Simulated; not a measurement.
Consider the cleavage of the B–Si bond: `C[SiH2]B1N[SiH2]1` + H–F → `FB1N[SiH2]1` + `C[SiH3]`.

Isolated molecules relaxed with PBE0-D4/def2-TZVP; ΔE leaves out vibrations. CCSD(T)/CBS is the MP2 limit (def2-TZVPP, def2-QZVPP) plus CCSD(T) − MP2 in def2-TZVPP, frozen cores. This one scheme is used for every species. DFT in def2-TZVPP. B3LYP here is the variant with VWN-RPA as its local correlation; programs differ in this. Each species was taken in one conformer, which may not be the lowest.

`C[SiH2]B1N[SiH2]1`:

Z-matrix (Å, degrees):
```
C
Si 1 1.879
H 1 1.093 2 110.8
H 1 1.092 2 111.0 3 -120.0
H 1 1.093 2 110.8 3 120.0
B 2 1.995 1 113.9 3 -60.0
H 2 1.492 1 109.6 3 61.5
H 2 1.492 1 109.6 3 178.5
Si 6 1.943 2 159.1 1 180.0
N 6 1.380 2 140.0 1 -0.1
H 9 1.485 6 125.0 2 -90.0
H 9 1.485 6 125.0 2 89.9
H 10 1.009 6 136.7 2 0.0
```

H–F:

Z-matrix (Å, degrees):
```
F
H 1 0.920
```

`FB1N[SiH2]1`:

Z-matrix (Å, degrees):
```
Si
B 1 1.921
N 1 1.767 2 43.7
H 1 1.486 2 125.5 3 91.4
H 1 1.486 2 125.5 3 -91.4
F 2 1.318 1 161.9 3 180.0
H 3 1.009 1 146.0 2 -180.0
```

`C[SiH3]`:

```xyz
8

C     0.479   -0.846   -0.170
Si   -0.429    0.757    0.152
H    -0.190   -1.701   -0.048
H     1.314   -0.966    0.524
H     0.877   -0.869   -1.187
H    -1.567    0.917   -0.793
H     0.483    1.921   -0.018
H    -0.968    0.788    1.539
```

Problem. Is it downhill or uphill in electronic energy at CCSD(T)/CBS, and by how much? (Estimate.)

Solution. Computed: Downhill: ΔE = -113.0 kJ/mol.

Problem. What do these levels give: r2SCAN-D4, B3LYP-D4, ωB97X-V, HF/def2-TZVPP, SCS-MP2/def2-TZVPP, MP2/def2-QZVPP? (Best estimate.)

Solution. Computed: r2SCAN-D4 -124.4, B3LYP-D4 -125.6, ωB97X-V -125.5, HF/def2-TZVPP -151.5, SCS-MP2/def2-TZVPP -124.0, MP2/def2-QZVPP -115.1 kJ/mol.

Largest T1 diagnostic among the species: 0.014.

The D4 term adds +9.4 kJ/mol with B3LYP and +5.6 kJ/mol with PBE0; it sums over pairs of atoms, weighted by their polarisabilities, and B3LYP, whose exchange is more repulsive, gets the larger term. In def2-TZVPP, CCSD(T) changes the Hartree–Fock value by +34.2 kJ/mol (the triples alone add +4.7 kJ/mol) and MP2 changes it by +34.2 kJ/mol.

Wall times of runs on species here (2 to 13 atoms): CCSD(T)/def2-QZVPP single point, 0.75 s on 2 threads; B3LYP-D4/def2-TZVPP single point (4 runs), 0.25 to 6.5 s each on 2 to 4 threads; r2SCAN-D4/def2-TZVPP single point (4 runs), 0.5 to 6.5 s each on 2 to 4 threads; PBE0-D4/def2-TZVP relaxation (4 runs), 0.76 to 57 s each on 2 to 4 threads; PBE0-D4/def2-TZVP vibrational analysis (3 runs), 1.2 to 76 s each on 2 to 4 threads; MP2/def2-QZVPP single point (2 runs), 13 to 39 s each on 2 to 4 threads. They ran on Arm Neoverse V1 or Arm Neoverse V2 (where recorded). Some hosts were shared with other jobs. The program was a development build.
